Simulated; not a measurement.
Molecule: SbF₂, charge 1, multiplicity 1. SMILES: [F][Sb+][F]
Geometry from a B3LYP-D3(BJ)/def2-TZVP optimisation:
```xyz
3

Sb     0.2838     0.1166     0.1006
F     -0.9193     0.7170    -1.1729
F     -0.6886    -1.3775     0.6028
```
Charge +1, spin multiplicity 1.

Wanted: vertical triplet-singlet gap, E(triplet) - E(singlet), in eV. Conventions: UHF or UKS for open shells; no spin-orbit coupling; each state is the SCF solution reached for its charge and spin; dispersion terms only where a functional's name holds one; def2 sets with scalar-relativistic core potentials past Kr; STO-3G and 3-21G all-electron and non-relativistic. First-principles rows: single points at B3LYP-D3(BJ) geometries. The spin state of an ion or metal species was assumed, not searched. Levels can end on unlike triplets.

```csv
species,coefficient,"E at B3LYP/STO-3G, Eh","E at B3LYP/def2-TZVPD, Eh"
"charge 1, triplet",+1,-6449.87356,-439.69312
"charge 1, singlet",-1,-6449.96036,-439.84114
```

 1 Eh = 27.2114 eV.

**Question.** Work the quantity out at each level.

**Answer.** 
- B3LYP/STO-3G: the sum of coefficient times E is 0.08680 Eh, or 2.362 eV. Result: 2.36 eV.
- B3LYP/def2-TZVPD: the sum of coefficient times E is 0.14802 Eh, or 4.028 eV. Result: 4.03 eV.
